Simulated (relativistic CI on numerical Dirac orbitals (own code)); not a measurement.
## Inner-shell lines of Os⁷⁰⁺

Calculated at this level of theory: Dirac-Coulomb-Breit CI, separate exchange-only KLI orbitals for each configuration, QED by a radiative potential, valence Slater integrals scaled by 0.9 (own radial code, finite nucleus).

Configurations in the expansion: 1s²2s²2p², 1s2s²2p³, 1s2s²2p²3p, 1s2s2p³3p, 1s²2s2p³, 1s2s2p⁴. Levels of other configurations are missing.

The table holds the strongest lines. The upper levels have an inner-shell vacancy. Auger decay, open to those above the ionisation limit, is not computed, and radiative decays to configurations outside the model are missing too. Absolute energies can be off by a few tenths of a per cent, and at this charge the scaling can make term splittings too narrow, so close lines can change order. LS names give the leading component, which can be well under half, for lower levels too. Brackets number the levels in order of energy.

```tsv
E (eV)	Upper	Lower	A (s⁻¹)	gA (s⁻¹)
62074.5	1s2s2p⁴ ⁵P3 [24]	1s²2s2p³ ³D°3 [9]	8.29e+15	5.80e+16
62114.2	1s2s2p⁴ ⁵P3 [24]	1s²2s2p³ ⁵S°2 [8]	1.08e+16	7.56e+16
62130.2	1s2s²2p³ ³P°2 [16]	1s²2s²2p² ³P1 [2]	1.00e+16	5.02e+16
62135.6	1s2s2p⁴ ³D3 [33]	1s²2s2p³ ³P°2 [14]	1.31e+16	9.18e+16
62147.5	1s2s²2p³ ³D°3 [19]	1s²2s²2p² ³P2 [6]	1.34e+16	9.36e+16
62160.7	1s2s²2p³ ¹P°1 [17]	1s²2s²2p² ¹D2 [3]	1.71e+16	5.13e+16
63766.0	1s2s2p⁴ ³D1 [27]	1s²2s2p³ ¹P°1 [5]	3.07e+16	9.21e+16
63777.4	1s2s²2p³ ¹P°1 [17]	1s²2s²2p² ³P0 [1]	2.39e+16	7.16e+16
63780.9	1s2s2p⁴ ³P2 [25]	1s²2s2p³ ³P°2 [4]	2.84e+16	1.42e+17
63795.9	1s2s2p⁴ ³D3 [33]	1s²2s2p³ ³D°3 [9]	1.66e+16	1.16e+17
63823.6	1s2s2p⁴ ⁵P2 [32]	1s²2s2p³ ⁵S°2 [8]	1.48e+16	7.41e+16
63825.7	1s2s2p⁴ ³D1 [37]	1s²2s2p³ ¹D°2 [12]	2.85e+16	8.54e+16
63831.7	1s2s²2p³ ³S°1 [20]	1s²2s²2p² ³P1 [2]	2.98e+16	8.94e+16
63862.3	1s2s²2p³ ¹D°2 [22]	1s²2s²2p² ¹D2 [3]	2.60e+16	1.30e+17
63876.3	1s2s2p⁴ ³D2 [35]	1s²2s2p³ ³D°3 [9]	2.10e+16	1.05e+17
63887.7	1s2s²2p³ ³P°2 [30]	1s²2s²2p² ³P2 [6]	1.84e+16	9.22e+16
63890.7	1s2s2p⁴ ³P1 [34]	1s²2s2p³ ⁵S°2 [8]	2.69e+16	8.06e+16
63905.7	1s2s2p⁴ ¹D2 [38]	1s²2s2p³ ¹D°2 [12]	1.46e+16	7.30e+16
63909.2	1s2s2p⁴ ³S1 [40]	1s²2s2p³ ³P°2 [14]	3.01e+16	9.02e+16
63933.0	1s2s²2p³ ¹P°1 [31]	1s²2s²2p² ³P2 [6]	2.99e+16	8.97e+16
```

Cost: the run behind this took 0.68 s of wall time on one thread (processor not recorded).
